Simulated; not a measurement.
`C[SiH2][SiH2]S` + `BN` → `BN[SiH2]C` + `[SiH3]S`  (cleavage of the Si–Si bond)

Gas-phase electronic energies from the program, PBE0-D4/def2-TZVP geometries. CBS: MP2 limit from def2 TZ/QZ plus the TZ coupled-cluster correction, frozen cores. This one scheme is used for every species. Functionals use def2-TZVPP. HSE06 is defined as in plane-wave codes. Each species was taken in one conformer, which may not be the lowest.

`C[SiH2][SiH2]S`:

Z-matrix (Å, degrees):
```
C
Si 1 1.874
H 1 1.092 2 110.7
H 1 1.092 2 110.9 3 -120.2
H 1 1.092 2 110.2 3 119.5
Si 2 2.339 1 110.4 3 -64.2
H 2 1.492 1 110.5 3 177.5
H 2 1.491 1 111.1 3 58.2
S 6 2.151 2 109.3 1 -58.0
H 6 1.487 2 111.9 1 56.2
H 6 1.489 2 112.3 1 178.1
H 9 1.344 6 94.8 2 -54.2
```

`BN`:

Cartesian coordinates in Å:
```
B 0.043 0.556 0.394
N -0.044 -0.572 -0.405
H 0.198 0.421 1.573
H -0.041 1.636 -0.115
H -0.174 -0.532 -1.402
H 0.018 -1.509 -0.045
```

`BN[SiH2]C`:

Cartesian coordinates in Å:
```
B 0.295 -1.224 -1.809
N 0.024 -1.099 -0.443
Si -0.764 0.246 0.351
C 0.441 1.270 1.337
H 0.862 -2.198 -2.217
H -0.046 -0.346 -2.550
H 0.327 -1.860 0.149
H -1.807 -0.297 1.266
H -1.404 1.055 -0.714
H -0.076 2.091 1.840
H 0.937 0.667 2.102
H 1.210 1.695 0.688
```

`[SiH3]S`:

Cartesian coordinates in Å:
```
Si 0.384 -0.113 0.344
S -0.481 0.328 -1.560
H 0.175 0.995 1.311
H 1.831 -0.281 0.074
H -0.173 -1.363 0.921
H -1.736 0.433 -1.090
```

```
          level  ΔE (kcal/mol)  difference from CCSD(T)/CBS
      revPBE-D4           -5.0                          4.9
        BLYP-D4           -7.8                          2.1
      r2SCAN-D4           -7.9                          2.0
        PBE0-D4           -5.9                          4.0
     r2SCANh-D4           -8.2                          1.7
     r2SCAN0-D4           -8.6                          1.3
       HSE06-D4           -5.9                          4.0
   CAM-B3LYP-D4          -10.3                         -0.4
        r2SCANh           -8.4                          1.5
          HSE06           -6.5                          3.4
          BHLYP          -11.7                         -1.8
  HF/def2-TZVPP          -14.5                         -4.6
 MP2/def2-TZVPP          -11.4                         -1.5
CCSD/def2-TZVPP          -10.8                         -0.9
  HF/def2-QZVPP          -14.9                         -5.0
   HF/CBS(def2)          -14.9                         -5.0
    CCSD(T)/CBS           -9.9                            0
```

Q: What do rigid-rotor, harmonic-oscillator terms from PBE0-D4/def2-TZVP frequencies (298.15 K, 1 bar) make of the CCSD(T)/CBS value? (Best estimate.)

A: The calculation gave: ΔZPE = -1.4 kcal/mol, ΔH = -11.7 kcal/mol, ΔS = 4 J/(mol·K), ΔG = -12.0 kcal/mol. Modes under 50 cm⁻¹ make the entropy rough.

Largest T1 diagnostic among the species: 0.012.

At CCSD(T), def2-SVP lies +1.0 kcal/mol from the extrapolated value and def2-TZVPP −0.2 kcal/mol. In def2-TZVPP, CCSD(T) changes the Hartree–Fock value by +4.4 kcal/mol (the triples alone add +0.7 kcal/mol) and MP2 changes it by +3.1 kcal/mol.

CCSD(T)/CBS has its own doubt, a few kJ/mol and more with outer-core shells, so smaller differences from it don't rank the levels.

Wall-clock times of runs on species here (6 to 12 atoms): HSE06-D4/def2-TZVPP single point (2 runs), 0.65 to 1.8 s each on 2 threads; CCSD(T)/def2-SVP single point (4 runs), 0.35 to 7.5 s each on 2 to 4 threads; PBE0-D4/def2-TZVPP single point (4 runs), 0.65 to 5 s each on 2 to 4 threads; r2SCANh-D4/def2-TZVPP single point (4 runs), 1.1 to 6.5 s each on 2 to 4 threads; MP2/def2-QZVPP single point (2 runs), 5.5 to 24 s each on 2 to 4 threads; PBE0-D4/def2-TZVP vibrational analysis (4 runs), 9 s to 3.8 min each on 2 to 4 threads. The processor was Arm Neoverse V1 (where recorded). Some hosts were shared, and the program was a development build.
